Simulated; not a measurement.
The numbers below are computed, except where a source is named.
All-electron atom: Rf5+ in [Xe] 4f14 5d10 5f13 6s1 6p6 7s1 (not the ground configuration). Level of theory: scalar-relativistic Kohn-Sham, RPBE, spin-polarised, spherical densities, finite nucleus; open shells are filled with parallel spins first (spin-orbit coupling, left out, can overturn this in heavy ions); Fermi nuclear charge, rms radius 5.95 fm (estimated from 0.836 A^(1/3) + 0.57 fm) (a radial shooting solver on a logarithmic mesh with Libxc functionals). Some entries of the table are withheld. Estimate them.

orbital,occ.,eigenvalue (eV),<r> (bohr)
1s up,1,-157717.7,0.01124
1s down,1,-157717.5,0.01124
2s up,1,-31048.38,0.04712
2s down,1,-31048.29,0.04712
2p up,3,-24479.30,0.04576
2p down,3,-24479.22,0.04576
3s up,1,-8186.467,0.1222
3s down,1,-8186.208,0.1222
3p up,3,-6411.138,0.1295
3p down,3,-6410.863,0.1295
3d up,5,-5157.219,0.1187
3d down,5,-5156.985,0.1187
4s up,1,-2280.154,0.2615
4s down,1,-2279.926,0.2615
4p up,3,-1703.442,0.2875
4p down,3,-1703.222,0.2875
4d up,5,-1225.424,0.2969
4d down,5,-1225.176,0.2968
4f up,7,-754.7773,0.2850
4f down,7,-754.4670,0.2850
5s up,1,-591.2315,0.5252
5s down,1,-590.5130,0.5250
5p up,3,-403.9911,0.5993
5p down,3,-403.1267,0.5989
5d up,5,-236.7308,0.6858
5d down,5,-235.6535,0.6849
6s up,1,-140.8952,1.113
6s down,0,-139.2778,1.114
6p up,3,-93.5644,1.363
6p down,3,-92.1127,1.365
5f up,7,-82.9916,0.8940
5f down,6,-81.6284,0.8927
7s up,1,(1),2.378
7s down,0,(2),2.379

Answer. 
(1) 7s up eigenvalue (eV): -49.8917
(2) 7s down eigenvalue (eV): -48.7913

The run behind this took 0.44 s (wall time) on one thread (processor not recorded).
